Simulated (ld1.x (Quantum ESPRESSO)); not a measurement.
**Pu (Z = 94): one change to a TM potential, before and after**

plutonium (Pu), norm-conserving Troullier–Martins (Kleinman–Bylander form), made with ld1.x (Quantum ESPRESSO) 7.5 (BP86, scalar-relativistic). Core [Rn], reference 5f6 6d0 7s2 7p0. Waves: 7s (bound): rc 2.85 bohr; 7p (bound, empty): rc 4.20 bohr; 5f (bound): rc 1.40 bohr; 6d (bound, empty): rc 3.70 bohr. Local part: the d channel. Core correction: a·sin(br)/r model core inside 0.85 bohr.

All-electron outer shells of the reference configuration (BP86, scalar-relativistic, ld1.x):

```tsv
shell	level (eV)	outermost node (bohr)	outermost maximum (bohr)
6s	-49.14	0.75	1.29
6p	-22.49	0.85	1.56
7s	-4.01	1.69	3.47
5f	-2.08	0.42	0.99
6d	-1.46	1.03	2.48
7p	-1.04	2.18	5.11
```

Change: wave 7s (bound): rc 2.85 bohr becomes 7s (bound): rc 2.48 bohr.

Cutoffs: the cutoffs (Ry, on a coarse ladder) from which the occupation-weighted sum of valence levels, in a spherical-Bessel basis at the reference potential, stays within 10 and 1 mRy of its value at 400 Ry; they do not see the model core or the augmentation charge, which bear on the density cutoff. Errors are all-electron minus pseudo energies relative to the spin-unpolarised reference configuration.

Task: What does the change do?

Result: The potential gets neither clearly harder nor softer (120 Ry and 140 Ry → 120 Ry and 140 Ry); both files keep a bound ghost (s); of the 7 tests that both files solve, the error grows in 5 and shrinks in 1 by more than 15 % and 0.3 meV (median size 22.4 → 26.0 meV).

```csv
quantity,base,changed
"cutoff, loose",120 Ry,120 Ry
"cutoff, tight",140 Ry,140 Ry
loose cutoff by channel (10 mRy a level),"s 8 Ry, f 110 Ry","s 10 Ry, f 110 Ry"
bound ghosts,s,s
"error for 5f6 6d0 7s1 7p0, meV [ΔE 6.51 eV]",-22,-28
"error for 5f6 6d0 7s0 7p0, meV [ΔE 18.30 eV]",-104,-86
"error for 5f5 6d0 7s0 7p0, meV [ΔE 40.05 eV]",-943,-1107
"error for 5f6 6d1 7s1 7p0, meV [ΔE 2.59 eV]",-8.4,-11
"error for 5f6 6d0 7s1 7p1, meV [ΔE 3.06 eV]",-10,-12
"error for 5f6 6d0 7s0 7p2, meV [ΔE 6.35 eV]",+1.6,+10
"error for 5f6 6d1 7s0 7p0, meV [ΔE 8.73 eV]",-30,-26
s: phases at 4.54 bohr within 0.05 rad from the reference energy up to (Ry; the scan ends near 5),1.1,0.8
p: phases at 4.54 bohr within 0.05 rad from the reference energy up to (Ry; the scan ends near 5),0.0,0.0
d: phases at 4.54 bohr within 0.05 rad from the reference energy up to (Ry; the scan ends near 5),3.2,3.2
f: phases at 4.54 bohr within 0.05 rad from the reference energy up to (Ry; the scan ends near 5),0.7,0.7
```

Changed file: These tests converged, but a pseudo level misses the all-electron one widely, so the file describes the atom poorly there or has found another state: 5f6 6d0 7s0 7p0: empty 7p by 2.0 eV (a node warning on the way); 5f5 6d0 7s0 7p0: 5f by 2.0 eV. A true bound ghost makes a file unfit for plane-wave use even where its test errors are small: the radial tests pick states by their node count and pass the ghost by.

The phases are scanned on a grid, which can step over a narrow ghost, so a range of agreement may be shorter than given.

Run times: two timed runs behind this took 2.8 s of wall time each, on one thread (processor not recorded).
